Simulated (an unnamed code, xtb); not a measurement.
**Two structures of C5H8GaN**

Structure I is a singlet given by its coordinates and structure II is a singlet given by its coordinates. Both are isolated molecules in the gas phase, relaxed with B3LYP/def2-SVP.

I (Å):

| atom | x (Å) | y (Å) | z (Å) |
| --- | --- | --- | --- |
| C | -0.9651 | 0.1910 | 1.3502 |
| C | -0.2375 | -0.4382 | 0.4125 |
| C | 0.6873 | -1.5825 | 0.8169 |
| C | 2.0886 | -1.3113 | 0.4731 |
| C | -1.3227 | 1.7833 | -1.9857 |
| Ga | -0.4165 | 0.0944 | -1.4974 |
| N | 3.1836 | -1.0656 | 0.1836 |
| H | -1.6424 | 1.0152 | 1.1022 |
| H | -0.9234 | -0.0866 | 2.4133 |
| H | 0.3978 | -2.5158 | 0.3015 |
| H | 0.6288 | -1.7857 | 1.9012 |
| H | 0.1390 | -0.8985 | -2.5899 |
| H | -0.6150 | 2.4308 | -2.5307 |
| H | -1.7032 | 2.3412 | -1.1172 |
| H | -2.1619 | 1.5787 | -2.6712 |

Close contacts (Å): C1–C2 1.34, C2–C3 1.53, C2–Ga6 1.99, C3–C4 1.47, C4–N7 1.16, C5–Ga6 1.98, C1–H8 1.10, C1–H9 1.10, C3–H10 1.10, C3–H11 1.10, C5–H13 1.10, C5–H14 1.10, C5–H15 1.10, Ga6–H12 1.58.

II (Å):

```json
{"atom": "C", "x (Å)": "-3.2970", "y (Å)": "-1.0134", "z (Å)": "0.8818"}
{"atom": "C", "x (Å)": "-2.1802", "y (Å)": "-1.2244", "z (Å)": "0.4335"}
{"atom": "C", "x (Å)": "1.0563", "y (Å)": "-1.8713", "z (Å)": "1.0913"}
{"atom": "C", "x (Å)": "0.2637", "y (Å)": "1.5124", "z (Å)": "-1.2608"}
{"atom": "C", "x (Å)": "0.4908", "y (Å)": "2.8844", "z (Å)": "-1.6882"}
{"atom": "Ga", "x (Å)": "-0.3866", "y (Å)": "-1.6182", "z (Å)": "-0.2543"}
{"atom": "N", "x (Å)": "0.0755", "y (Å)": "0.4261", "z (Å)": "-0.9215"}
{"atom": "H", "x (Å)": "-4.2808", "y (Å)": "-0.8328", "z (Å)": "1.2751"}
{"atom": "H", "x (Å)": "-0.3298", "y (Å)": "-2.3135", "z (Å)": "-1.6686"}
{"atom": "H", "x (Å)": "0.9649", "y (Å)": "-2.8712", "z (Å)": "1.5478"}
{"atom": "H", "x (Å)": "0.9892", "y (Å)": "-1.1283", "z (Å)": "1.9017"}
{"atom": "H", "x (Å)": "2.0565", "y (Å)": "-1.8055", "z (Å)": "0.6336"}
{"atom": "H", "x (Å)": "0.1092", "y (Å)": "3.5803", "z (Å)": "-0.9259"}
{"atom": "H", "x (Å)": "-0.0324", "y (Å)": "3.0713", "z (Å)": "-2.6380"}
{"atom": "H", "x (Å)": "1.5674", "y (Å)": "3.0616", "z (Å)": "-1.8299"}
```

Close contacts (Å): C1–C2 1.22, C2–Ga6 1.96, C3–Ga6 1.99, C4–C5 1.45, C4–N7 1.15, Ga6–N7 2.20, C1–H8 1.07, C3–H10 1.10, C3–H11 1.10, C3–H12 1.10, C5–H13 1.10, C5–H14 1.10, C5–H15 1.10, Ga6–H9 1.58.

**Question.** Estimate which is lower in electronic energy at CCSD(T)/def2-SVP + ΔMP2/def2-TZVPP, and by roughly how much.

**Answer.** The CCSD(T)/def2-SVP + ΔMP2/def2-TZVPP calculation puts structure I lower, by 37.1 kJ/mol.

How the difference moves with the method:

```csv
level,geometry,E(II) − E(I) (kJ/mol),departure from the last row (kJ/mol),"job, with rough time for the two"
B3LYP/def2-SVP,B3LYP/def2-SVP,+47.6,+10.6,"optimisation, 2.9 min"
HF/def2-SVP,B3LYP/def2-SVP,+37.6,+0.5,part of the CCSD(T) run
MP2/def2-SVP,B3LYP/def2-SVP,+39.4,+2.3,part of the CCSD(T) run
CCSD(T)/def2-SVP,B3LYP/def2-SVP,+45.1,+8.1,single point
CCSD(T)/def2-SVP + ΔMP2/def2-TZVPP,B3LYP/def2-SVP,+37.1,,"single point, 2.2 min"
```

The levels shown agree on the order. The largest departure from CCSD(T)/def2-SVP + ΔMP2/def2-TZVPP is that of B3LYP/def2-SVP, 10.6 kJ/mol. A small imaginary or near-zero mode remains, so no thermal terms are given. Levels run at GFN2-xTB geometries aren't shown. The last row adds to CCSD(T) the change of the MP2 difference between the two basis sets, here −8.1 kJ/mol.

The correlated steps freeze 15 core orbitals; the filled d shell of Ga is correlated, in a basis made for valence electrons. Codes used: unnamed code, xtb 6.7.1; the last row on 4 threads of Arm Neoverse V1 on a shared host.

Wall times with 15 atoms in the input: unnamed code (10 runs), 0.3 s to 2 min each. They ran on 4 threads of Arm Neoverse V1. The machines were shared with other jobs. The unnamed code was a development build.
